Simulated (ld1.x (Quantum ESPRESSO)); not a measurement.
**Wu–Cohen PAW dataset for tellurium, scalar-relativistic all-electron reference.**

```json
{"Element": "Te", "Generator": "ld1.x (Quantum ESPRESSO) 7.5", "Type": "PAW", "Functional": "Wu–Cohen", "Relativity": "scalar-relativistic", "Frozen core": "[Kr] 4d10", "Valence charge": "6", "Reference configuration": "5s2 5p3 (charge +1)", "Partial waves": "5s (bound): rcut 1.35, rcutus 1.50 bohr; 5s channel at -0.7 Ry: rcut 1.35, rcutus 1.50 bohr; 5p (bound): rcut 1.35, rcutus 1.85 bohr; 5p channel at -0.5 Ry: rcut 1.35, rcutus 1.85 bohr", "Local potential": "all-electron potential smoothed inside 1.40 bohr (lloc = -1)", "Core correction": "Bessel-smoothed model core, default radius (core density twice the valence density)", "Augmentation charge": "BESSEL, radius 1.20 bohr"}
```

All-electron outer shells of the reference configuration (Wu–Cohen, scalar-relativistic, ld1.x):

```json
{"shell": "5s", "level (eV)": "-23.53", "outermost node (bohr)": "0.91", "outermost maximum (bohr)": "1.77"}
{"shell": "5p", "level (eV)": "-13.73", "outermost node (bohr)": "1.00", "outermost maximum (bohr)": "2.11"}
```

Does this generation succeed?

No. ld1.x (Quantum ESPRESSO) 7.5 stopped with "new_paw_hamiltonian: negative rho": the spherical valence density built from the smooth waves and the augmentation charge turned negative at some radius.

The run behind this lasted 0.15 s of wall time on one thread (processor not recorded).
